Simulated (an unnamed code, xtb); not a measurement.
## Isomers of CH5B2F in order of energy

4 gas-phase structures of CH5B2F, found in a search over its isomers (lower ones may exist). Each was relaxed with GFN2-xTB:

A. `BC(B)F`, a singlet
B. `CBBF`, a singlet
C. `BCBF`, a singlet
D. `BB(C)F`, a singlet

Make a reasoned guess at their ranking by r2SCAN-D4/def2-SVP single-point energy.

Calculated order at r2SCAN-D4/def2-SVP: C (0.0), D (10.1), B (11.8), A (61.7) kcal/mol.

Energies above the lowest of each column, in kcal/mol; the last columns are at B3LYP-D3(BJ)/def2-SVP geometries and were run for some of them only (a dash: not run or not comparable):

| structure | GFN2-xTB | HF/STO-3G | r2SCAN-D4/def2-SVP | B3LYP-D3(BJ)/def2-SVP | CCSD(T)/def2-TZVP |
| --- | --- | --- | --- | --- | --- |
| C | 0.0 | 0.0 | 0.0 | 0.0 | 0.0 |
| D | 13.9 | 10.0 | 10.1 | 10.1 | 10.1 |
| B | 13.3 | 10.6 | 11.8 | 11.5 | 12.0 |
| A | 39.1 | 57.6 | 61.7 | – | – |

Every level run on C puts it lowest or level with the lowest. Flexible structures stand in one conformer each, not always the lowest. Frequencies (B3LYP-D3(BJ)/def2-SVP) were run for B, C, D alone.

Over these structures GFN2-xTB departs from r2SCAN-D4/def2-SVP by 9.1 kcal/mol on average once a common shift is removed. The r2SCAN-D4/def2-SVP energy: about 1.1 s on a shared host (unnamed code).

Hardware used for the timed runs behind this: 2 threads of Arm Neoverse V1. The machines were shared with other jobs. The unnamed code was a development build.
